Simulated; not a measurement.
AlF2 (SMILES [F][Al][F]), doublet, at a GFN2-xTB geometry (such geometries of metal compounds can be far from the true shape) (the spin is typed, not shown lowest).

The input:
Input:
```yaml
crystal:
  periodic: [false, false, false]
  atoms:
    - {symbol: Al, position_ang: [0.30691416, 0.12978758, 0.10495073]}
    - {symbol: F, position_ang: [-0.37803201, 1.08352591, -1.07437289]}
    - {symbol: F, position_ang: [-0.06528844, -1.27099685, 0.92277739]}
basis:
  gaussian:
    orbitals: 6-311G__.json
magnetization: {spin_polarized: true, initial_magnetization: 1}
correlation: {method: mp2}
```
The basis file holds 6-311G** in the JSON format of the Basis Set Exchange.

Question: What MP2 correlation energy does MP2/6-311G** give?

Answer: -0.4580 Eh

Question: Predict the total energy from MP2/6-311G**.

Answer: -441.418337 Ha

Question: Give the SCF-reference <S^2> at the level MP2/6-311G**.

Answer: 0.752
